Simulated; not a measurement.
Reaction (redistribution): `N[SiH2]O[Si](N)(O)O` + `FC1(F)C[SiH2]1` → `N[SiH2]O[SiH](N)O` + `OC1[SiH2]C1(F)F`

Calculated with an electronic-structure code (gas phase, PBE0-D4/def2-TZVP geometries, no zero-point term in ΔE). CCSD(T)/CBS adds triple-zeta CCSD(T) − MP2 to the extrapolated MP2 energy (def2 sets, frozen cores). DFT in def2-TZVPP. B3LYP here is the variant with VWN-RPA as its local correlation; programs differ in this. One conformer a species, not always the lowest.

```csv
level,ΔE (kcal/mol)
r2SCAN-D4,54.9
B3LYP-D4,54.0
r2SCAN,54.8
PBE0,53.4
MP2/def2-TZVPP,57.3
SCS-MP2/def2-TZVPP,56.2
HF/def2-QZVPP,58.2
MP2/CBS(def2),57.8
```

(1) What does CCSD(T)/CBS give? (An estimate is asked.)

Largest T1 diagnostic among the species: 0.013.

Answers

(1) The program gave: +55.9 kcal/mol. The listed levels differ from it by -1.0, -1.9, -1.1, -2.5, 1.4, 0.3, 2.3, 1.9 kcal/mol.

From PBE to PBE0 (25 % exact exchange), in def2-TZVPP and without D4, ΔE moves by +2.8 kcal/mol.

CCSD(T)/CBS has its own doubt, a few kJ/mol and more with outer-core shells, so smaller differences from it don't rank the levels.

Wall-clock time of a run on species here: PBE0-D4/def2-TZVP vibrational analysis, 3.2 min. It ran on 2 threads of Arm Neoverse V2. Shared host; development build.
